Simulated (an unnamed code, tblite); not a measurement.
Cost and result up the ladder for Hf(C5H4SeMe)Cl3 (C6H7Cl3HfSe) (18 atoms). Charge 0, multiplicity 1. Geometry: r2SCAN-D4/def2-SVP.

```xyz
18

Hf    1.365    0.909   -0.628
C    -0.115   -0.600    0.688
Se   -0.866    0.216    2.225
C    -2.518    0.865    1.427
C     1.178   -1.206    0.665
C     1.455   -1.597   -0.674
C     0.352   -1.224   -1.481
C    -0.620   -0.602   -0.646
H    -3.070    1.356    2.241
H    -3.111    0.024    1.040
H    -2.293    1.598    0.640
H     1.835   -1.340    1.525
H     2.372   -2.074   -1.024
H     0.270   -1.364   -2.560
H    -1.573   -0.190   -0.976
Cl    2.690    0.978   -2.589
Cl    2.861    1.587    1.081
Cl   -0.212    2.662   -0.955
```

The unnamed code on 2 threads of AMD EPYC 7R13 on a shared host and a share (18 GiB) of an NVIDIA H100 80GB HBM3; xTB runs through tblite. Times are rough, summed over both states, and most runs start from the orbitals of an earlier one. PBE0-D4/def2-TZVP serves as the yardstick here, not as an exact answer. The other state is a doublet.

In the def2 sets Hf takes a core potential; there is no spin–orbit coupling. The xTB rows come from tblite. Single mean-field runs in def2-TZVP are fitted with def2-universal-jkfit.

Raw xTB energies of ions are shifted by several eV.

```json
{"level": "GFN1-xTB", "functions": "83", "vertical IE (eV)": "13.81", "difference from PBE0-D4/def2-TZVP (eV)": "5.62"}
{"level": "PBE0-D4/def2-TZVP", "functions": "427", "vertical IE (eV)": "8.19", "difference from PBE0-D4/def2-TZVP (eV)": "0.00"}
{"level": "B97M-V/def2-TZVP (with forces)", "functions": "427", "vertical IE (eV)": "8.06", "difference from PBE0-D4/def2-TZVP (eV)": "-0.13"}
{"level": "PBE-D4/def2-TZVP", "functions": "427", "vertical IE (eV)": "7.95", "difference from PBE0-D4/def2-TZVP (eV)": "-0.24"}
{"level": "GFN2-xTB", "functions": "76", "vertical IE (eV)": "12.53", "difference from PBE0-D4/def2-TZVP (eV)": "4.34"}
```

Problem. Estimate how long each takes.

Solution. PBE-D4/def2-TZVP 15 s; PBE0-D4/def2-TZVP 15 s; B97M-V/def2-TZVP (with forces) 20 s. On shared hardware such times vary by a factor of up to 3.
